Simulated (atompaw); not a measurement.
**PBE PAW (atompaw) dataset for argon, scalar-relativistic all-electron reference.**

- Element: argon (Ar)
- Generator: atompaw 4.2.0.5
- Type: PAW
- Functional: PBE
- Relativity: scalar-relativistic
- Frozen core: [Ne]
- Valence charge: 8
- Reference configuration: 3s2 3p6
- Partial waves: 3s (bound): rc 1.35 bohr; 3s channel at -1.4 Ry: rc 1.35 bohr; 3p (bound): rc 1.35 bohr; 3p channel at -0.1 Ry: rc 1.35 bohr
- Local potential: troulliermartins scheme with l = 2 at 1 Ry, radius 1.00 bohr
- Core correction: smooth core density matched at 0.85 bohr
- Augmentation charge: besselshape compensation charge, radius 1.25 bohr; PAW radius 1.35 bohr; waves and projectors: custom polynom vanderbiltortho

All-electron outer shells of the reference configuration (PBE, scalar-relativistic, ld1.x):

```csv
shell,level (eV),outermost node (bohr),outermost maximum (bohr)
2s,-296.99,0.12,0.34
2p,-229.89,–,0.28
3s,-24.29,0.52,1.17
3p,-10.27,0.49,1.30
```

(1) Estimate the cutoffs (Ry, on a coarse ladder) from which the occupation-weighted sum of valence levels, in a spherical-Bessel basis at the reference potential, stays within 10 and 1 mRy of its value at 400 Ry.

(2) What does a ghost test show?

(3) Is the overlap operator S = 1 + Σ q|β⟩⟨β| positive definite (Bessel basis up to 400 Ry)?

Results:

(1) 40 Ry and 50 Ry.

(2) Ghost state, extra bound levels that the all-electron valence spectrum of the same l lacks: s at -597.1 eV. A true bound ghost makes a file unfit for plane-wave use.

(3) Yes: its lowest eigenvalue is 0.07 (s channel).

The atompaw run behind this took 1.5 s of wall time on one thread (processor not recorded).
